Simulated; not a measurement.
The input (input.yaml):

```yaml
crystal:
  periodic: [false, false, false]
  atoms:
    - { symbol: Si, position_ang: [-2.174305, 0.813707, 0.114554] }
    - { symbol: Al, position_ang: [-0.051569, 1.156993, 0.883853] }
    - { symbol: C, position_ang: [1.365702, -0.00856, 0.323075] }
    - { symbol: Si, position_ang: [1.244277, -1.650302, -0.572574] }
    - { symbol: Cl, position_ang: [1.457887, 1.428725, -0.975373] }
    - { symbol: H, position_ang: [-2.795565, 2.0205, -0.382143] }
    - { symbol: H, position_ang: [-2.260342, -0.152694, -0.956378] }
    - { symbol: H, position_ang: [-3.046617, 0.323587, 1.158665] }
    - { symbol: H, position_ang: [0.335079, 2.183046, 1.902654] }
    - { symbol: H, position_ang: [2.324524, 0.094862, 0.855892] }
    - { symbol: H, position_ang: [2.407022, -1.890479, -1.393724] }
    - { symbol: H, position_ang: [0.055317, -1.681114, -1.387629] }
    - { symbol: H, position_ang: [1.15889, -2.672873, 0.443927] }
basis:
  gaussian: { orbitals: STO-3G }
hamiltonian:
  xc: pbe0
  dispersion: d4
md:
  timestep: 2.0
  n_steps: 40
  ensemble: nvt_langevin
  temperature: 1000.0
  initial_velocities: maxwell_boltzmann
  seed: 867933
  friction: 0.01
```

Command:

```bash
$ dft run input.yaml --threads 1 --pin off --max-ram 2048MiB --backend cpu --events-out ev --progress --plain --runs-dir out
```

Hardware: 1 thread of Arm Neoverse N1, with other jobs on the host.

Question: Roughly how long does this run take, and how much memory?

Answer: 4 min, with a peak of 0.14 GiB, for 41 ionic steps.
